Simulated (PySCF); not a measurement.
All values below come from B3LYP-D3(BJ)/def2-TZVP (PySCF). All species are isolated molecules in the gas phase. B3LYP has the VWN-RPA correlation part, as in Gaussian. 

Reference species (SMILES): `[SiH3][N+][SiH3]` (charge +1, multiplicity 3).

- highest occupied spin orbital: -14.49 eV

Changed species: `B[N+][SiH3]` (X = boryl, multiplicity 3; the reference has X = silyl, multiplicity 3).

**Question.** Predict the effect on the highest occupied spin orbital.

**Answer.** the highest occupied spin orbital rises by 0.07 eV, to -14.42 eV.
